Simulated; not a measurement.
Values are calculated unless marked as measured or tabulated.
Exchange energies: the exact (Fock) value of the Kohn-Sham orbitals and density-functional approximations, as 100 (|E| - |E exact|)/|E exact|, negative where the magnitude is too small. Species: F5+ [He] 2s2; Sr [Kr] 5s2; P4+ [Ne] 3s1. Level of theory: non-relativistic Kohn-Sham, PBE, spin-polarised, spherical densities, point nucleus (a radial shooting solver on a logarithmic mesh with Libxc functionals). Every spin shell is full or empty, so the densities are truly spherical. Functionals are evaluated on that one density, not self-consistently.

exact (hartree): F5+ -6.76561; Sr -101.876; P4+ -21.2992
LDA: F5+ -12.65; Sr -5.43; P4+ -8.38
WC: F5+ -2.96; Sr -0.95; P4+ -1.72
AM05: F5+ -9.99; Sr -5.01; P4+ -7.23
G96: F5+ -0.10; Sr +0.32; P4+ +0.08
revTPSS: F5+ +0.31; Sr -0.83; P4+ -0.41
SCAN: F5+ -0.38; Sr +0.23; P4+ +0.28
MS2: F5+ +0.56; Sr -0.46; P4+ +0.13
Tao-Mo: F5+ +0.69; Sr -0.69; P4+ -0.11

Time and hardware: 3 timed runs behind this took 0.2 to 0.42 s of wall time each, on one thread (processor not recorded).
